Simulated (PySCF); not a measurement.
## Electron affinity of Fr by level of theory

Fr⁻ [Rn] 7s2 (1S) → Fr [Rn] 7s1 (2S), as a difference of total energies. All numbers are calculated (PySCF 2.14, the spin-free X2C one-electron Hamiltonian (Gaussian nucleus), in aug-cc-pVTZ-X2C (10s9p7d4f, 100 functions)). The calculations carry no spin-orbit coupling.

```csv
method,electron affinity (eV)
UHF,-0.060
r2SCANh,0.382
revPBE,0.481
```

A negative affinity means that the anion lies above the atom at that level of theory.

In the anion the highest occupied orbital energy is positive at r2SCANh, revPBE, a self-interaction effect; the basis confines that electron, and the energy difference can still be sensible.
